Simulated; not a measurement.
Program: an electronic-structure code.

The input (input.yaml):

```yaml
crystal:
  periodic: [false, false, false]
  atoms:
    - { symbol: Hf, position_ang: [-0.001636, -0.015067, 0.006641] }
    - { symbol: Cl, position_ang: [0.250838, -0.170325, 2.360247] }
    - { symbol: F, position_ang: [1.708396, 0.173002, -0.827314] }
    - { symbol: F, position_ang: [-1.189127, 1.426608, -0.467376] }
    - { symbol: "N", position_ang: [-0.682469, -1.762389, -0.664404] }
    - { symbol: H, position_ang: [-9.767586, -2.80272, -2.579934] }
    - { symbol: H, position_ang: [-1.001302, -2.710502, -1.060779] }
basis:
  gaussian: { orbitals: def2-SVP }
hamiltonian:
  xc: pbe0
md:
  timestep: 0.25
  n_steps: 25
  ensemble: npt_langevin
  temperature: 400.0
  initial_velocities: maxwell_boltzmann
  seed: 512797
  friction: 1.0
  pressure: 1.0
```

Launched with:

```bash
$ dft run input.yaml --threads 2 --pin off --max-ram 3072MiB --backend cpu --events-out ev --progress --plain --runs-dir out
```

Q: What does the program answer?

A: The input was rejected before any iteration.

```
Error: invalid value for `basis.gaussian`: such a run doesn't read md.pressure; remove what it names
```

Run time: the PBE0/def2-SVP dynamics run behind this (7 atoms in its input) lasted 0.02 s of wall time on 2 threads of Arm Neoverse V2. The host was shared, so the time is rough. The program was a development build.
